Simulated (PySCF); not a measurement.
Order these species by their calculated properties.

Species are written as SMILES; each is one conformer at its optimised geometry, gas phase, non-relativistic unless stated. Electronic properties by PySCF.

Dipoles, sizes and rotational constants follow the conformer. The torsions of the flexible species, by atom-mapped SMILES:
- `[CH3:1]/[CH:2]=[C:3]1/[CH2:4][CH2:5][C@@H:6]1[CH:7]([F:8])[F:9]`: C5–C6–C7–F8 179°
- `[CH2:1]=[CH:2]/[CH:3]=[C:4](\[CH3:5])[C:6](=[O:7])[F:8]`: C1–C2–C3–C4 180°, C3–C4–C6–O7 -178°
- `[CH3:1][C:2]#[C:3][Si@H:4]1[SiH2:5][Si@H:6]([OH:7])[SiH2:8]1`: H–O7–Si6–Si5 77°
- `[CH:1]#[C:2][C:3]1=[C:4]([CH2:5][Cl:6])[C:7](=[O:8])[O:9][C:10]1=[O:11]`: C3–C4–C5–Cl6 -79°
- `[CH:1]#[C:2][Si@@H:3]1[SiH2:4][SiH2:5][Si@H:6]1[O:7][CH3:8]`: Si5–Si6–O7–C8 -71°

The conformers of `N#CC1CCCC1`, `CO/C=C/C[Si@@H](N)[SiH2]N`, `CC=[P@]1(P)C=C(F)CC1` and `C#C[Si@@H]1[SiH2][SiH2]C[Si@@H]1O` aren't listed.

Task: Rank by HOMO energy, lowest first (PBE0/pcSseg-1 at GFN2-xTB geometries).
A. `CC=[P@]1(P)C=C(F)CC1`
B. `C1C(C#N)CCC1`
C. `C/C=C1/CC[C@@H]1C(F)F`
D. `C=C/C=C(\C)C(=O)F`
E. `CO/C=C/C[Si@@H](N)[SiH2]N`
F. `C#CC1=C(CCl)C(=O)OC1=O`
G. `CC#C[Si@H]1[SiH2][Si@H](O)[SiH2]1`

Result: B (-9.03 eV), F (-8.48 eV), D (-7.42 eV), C (-7.06 eV), G (-6.88 eV), E (-6.13 eV), A (-5.05 eV).

Task: Rank by HOMO–LUMO gap, highest first (PBE0/pcSseg-1 at GFN2-xTB geometries).
A. `C1CCC(C#N)C1`
B. `C#C[Si@@H]1[SiH2][SiH2]C[Si@@H]1O`
C. `CC#C[Si@H]1[SiH2][Si@H](O)[SiH2]1`
D. `C=C/C=C(\C)C(=O)F`

Result: A (9.60 eV), B (6.03 eV), C (5.25 eV), D (5.02 eV).

Task: Rank by dipole moment, lowest first (PBE0/pcSseg-1 at GFN2-xTB geometries).
A. `C/C=C1/CC[C@@H]1C(F)F`
B. `C=C/C=C(\C)C(=O)F`
C. `C#CC1=C(CCl)C(=O)OC1=O`
D. `C#C[Si@@H]1[SiH2][SiH2][Si@H]1OC`

Result: D (1.42 D), A (2.23 D), B (4.37 D), C (4.55 D).

Run times: 9 timed runs behind this (PBE0/pcSseg-1 NMR shielding; inputs of 14 to 23 atoms) took 19 s to 2.8 min of wall time each (median 73 s), on one thread of various Arm Neoverse and Intel Xeon processors (where recorded). Some hosts were shared with other jobs, which can slow a run.
